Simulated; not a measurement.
CH3N, SMILES `C=N` (charge 0, multiplicity 1).

Z-matrix (Å, degrees):
```
C
N 1 1.2632
H 2 1.0217 1 111.31
H 1 1.0903 2 118.88 3 -179.97
H 1 1.0948 4 116.21 2 179.99
```
Charge 0, spin multiplicity 1.

**Question.** Give the natural occupations of the active orbitals, the CASSCF energy and the corrected energy for frozen-core fic-MRCISD+Q@CASSCF(2e,2o)/cc-pVTZ // B3LYP-D3(BJ)/def2-TZVP.

**Answer.** 
The natural occupations is 1.91, 0.09, the CASSCF energy comes out as -94.0996 Ha and the corrected energy is -94.4655 Ha. The weight of the reference is 0.913.
